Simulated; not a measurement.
Species: C3+. Configuration: [He] 2s0.5 3d0.5 (fractional occupations, a model configuration).

Calculated with a radial shooting solver on a logarithmic mesh with Libxc functionals: scalar-relativistic Kohn-Sham, LDA (Slater exchange, Perdew-Zunger correlation), spin-polarised, spherical densities, point nucleus; open shells are filled with parallel spins first.

Energy parts (Ry):
part                      energy
total                  -67.36786
kinetic                 67.16217
electron-nucleus      -144.91799
Hartree                 17.29270
exchange-correlation    -6.90474

Orbitals (lengths in bohr, moments of r in powers of bohr; r(max) is where P^2 peaks; r(90%) holds 90 % of the orbital's charge):
orbital  occ.  eigenvalue (Ry)  r(max)  r(90%)   <1/r>
1s up       1        -24.70666  0.1746   0.485   5.640
1s down     1        -24.66379  0.1747   0.484   5.641
2s up     0.5         -4.39918   1.069    1.95   1.154
2s down     0         -4.08753   1.064    1.97   1.153
2p up       0         -3.84440  0.9218    1.89   1.087
2p down     0         -3.56197  0.9001    1.90   1.097
3s up       0         -1.66366   2.923    4.45  0.4747
3s down     0         -1.53532   3.027    4.66  0.4515
3d up     0.5         -1.43770   2.296    4.06  0.4360
3d down     0         -1.26530   2.511    4.46  0.4004
4d up       0         -0.72125   5.511    8.02  0.2392
4f up       0         -0.70869   4.186    6.91  0.2375
4d down     0         -0.66818   5.973    8.62  0.2248
4f down     0         -0.65783   4.589    7.47  0.2177

The highest occupied level is 3d up at -19.561 eV. The configuration is held as typed, so some empty levels lie below it. Spin moment in Bohr magnetons: 1.

Run on one thread of a shared host, so times are rough (Arm Neoverse V2): 0.07 s of CPU time, 0.07 s wall, 13 iterations on 2476 mesh points.
